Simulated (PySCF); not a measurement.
A PySCF script (with the pyscf-properties extension) for the NMR shieldings of SMILES CC[BH2-][NH3+], C2H10BN, on a GFN2-xTB geometry:

```python
import basis_set_exchange as bse
import numpy as np
from pyscf import gto, dft
from pyscf.prop import nmr

atoms = """
C    -1.590519    0.181113   -0.087481
C    -0.652096   -0.669777    0.771980
B     0.761879    0.040156    1.151951
N     1.527679    0.299172   -0.291448
H    -1.750867    1.152132    0.377007
H    -2.562221   -0.298446   -0.208789
H    -1.186064    0.344653   -1.088839
H    -0.492868   -1.625427    0.259433
H    -1.180428   -0.914851    1.695344
H     1.487547   -0.674386    1.772675
H     0.637409    1.120486    1.640303
H     1.634026   -0.593578   -0.759689
H     0.934153    0.910371   -0.840631
H     2.431693    0.727910   -0.133958
"""
names = dict.fromkeys(["C", "B", "N", "H"], "pcSseg-1")
basis = {el: gto.basis.parse(bse.get_basis(n, elements=[el], fmt="nwchem")) for el, n in names.items()}
mol = gto.M(atom=atoms, basis=basis, charge=0, verbose=0)
mf = dft.RKS(mol, xc="PBE0")
mf.grids.level = 2
mf.grids.alignment = dft.numint.BLKSIZE   # the property module wants whole blocks of grid points
mf.conv_tol = 1e-9
mf.kernel()

calc = nmr.RKS(mf)   # GIAO
C = mf.mo_coeff
Co = C[:, mf.mo_occ > 0]
resp = mf.gen_response(singlet=True, hermi=2)
def vind(x):   # induced exchange potential for any number of trial vectors
    d = np.einsum("pi,xij,qj->xpq", C, 2 * x.reshape(-1, C.shape[1], Co.shape[1]), Co, optimize=True)
    return np.einsum("xpq,pi,qj->xij", resp(d - d.transpose(0, 2, 1)), C, Co, optimize=True).ravel()
mo1, _ = nmr.rhf.solve_mo1(calc, with_cphf=vind)
sigma = calc.kernel(mo1)
for i, s in enumerate(sigma):   # ppm
    w = np.linalg.eigvalsh((s + s.T) / 2)
    print("%2d %-2s iso %8.1f  s11 %8.1f  s22 %8.1f  s33 %8.1f" % (i, mol.atom_pure_symbol(i), w.mean(), *w))
```

Problem. What are the results?

Solution. 
```
 0 C  iso    172.1  s11    156.9  s22    172.2  s33    187.3
 1 C  iso    171.5  s11    167.0  s22    170.2  s33    177.1
 2 B  iso    117.4  s11    104.3  s22    118.4  s33    129.6
 3 N  iso    225.4  s11    210.8  s22    222.3  s33    243.0
 4 H  iso     30.8  s11     26.9  s22     28.6  s33     37.0
 5 H  iso     30.2  s11     25.3  s22     27.9  s33     37.4
 6 H  iso     31.3  s11     26.9  s22     30.8  s33     36.2
 7 H  iso     31.6  s11     27.5  s22     30.0  s33     37.2
 8 H  iso     30.8  s11     26.0  s22     29.1  s33     37.4
 9 H  iso     29.4  s11     25.9  s22     29.7  s33     32.6
10 H  iso     29.6  s11     26.3  s22     29.6  s33     33.1
11 H  iso     29.5  s11     23.8  s22     26.0  s33     38.6
12 H  iso     28.5  s11     21.4  s22     27.1  s33     36.9
13 H  iso     28.8  s11     22.4  s22     24.7  s33     39.4
```

These numbers come from an equivalent density-fitted implementation of the same equations, which agrees with the script to about 0.01 ppm for H and up to a few tenths of a ppm for heavy atoms, so last digits may differ.

Size and cost of the density-fitted run: 118 basis functions, 7.2 s wall time on 1 thread of an Arm Neoverse V2, shared host; peak memory 0.54 GiB.
